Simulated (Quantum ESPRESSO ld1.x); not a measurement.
Values are calculated unless marked as measured or tabulated.
Species: the uranium ion U66+. Configuration: [Ar] 3d8 (the NIST ground configuration). Code: ld1.x of Quantum ESPRESSO 7.5. Model: scalar-relativistic Kohn-Sham, LDA (Slater exchange, Perdew-Zunger correlation), spin-polarised, spherical densities, point nucleus; open shells are filled with parallel spins first.

Normalised radial functions P(r) = r R(r), r in bohr:

r,3p up,3p down,4p down
0.001402,0.0374,0.0374,0.0234
0.001768,0.0541,0.0540,0.0338
0.002248,0.0791,0.0790,0.0494
0.002835,0.1138,0.1137,0.0711
0.003575,0.1631,0.1630,0.1018
0.004545,0.2352,0.2350,0.1467
0.005731,0.3320,0.3317,0.2070
0.007286,0.4681,0.4677,0.2914
0.009189,0.6415,0.6409,0.3986
0.01168,0.8673,0.8664,0.5372
0.01473,1.1244,1.1234,0.6931
0.01858,1.3969,1.3956,0.8544
0.02362,1.6423,1.6406,0.9907
0.02978,1.7588,1.7569,1.0351
0.03786,1.6337,1.6317,0.9112
0.04775,1.1605,1.1587,0.5569
0.0607,0.2564,0.2552,-0.0633
0.07655,-0.9120,-0.9121,-0.7864
0.09654,-2.0680,-2.0668,-1.3408
0.1227,-2.8084,-2.8069,-1.3306
0.1548,-2.7786,-2.7783,-0.5248
0.1968,-2.0539,-2.0553,0.8668
0.2481,-1.1262,-1.1283,1.9857
0.3154,-0.4141,-0.4155,2.1627
0.3978,-0.1005,-0.1010,1.4536
0.5017,-0.0141,-0.0142,0.6097
0.6378,-0.0009,-0.0009,0.1405
0.8043,0.0000,0.0000,0.0175

3p up: eigenvalue -8570.8 eV, 1 radial node at r = 0.0641 bohr, <r> = 0.147 bohr, 90 % of the charge inside 0.218 bohr. 3p down: eigenvalue -8558.4 eV, 1 radial node at r = 0.0641 bohr, <r> = 0.147 bohr, 90 % of the charge inside 0.218 bohr. 4p down (empty): eigenvalue -4465.6 eV, 2 radial nodes at r = 0.0594, 0.170 bohr, <r> = 0.289 bohr, 90 % of the charge inside 0.412 bohr.

Timing: the calculation behind this took 0.72 s of wall time on one thread (processor not recorded).
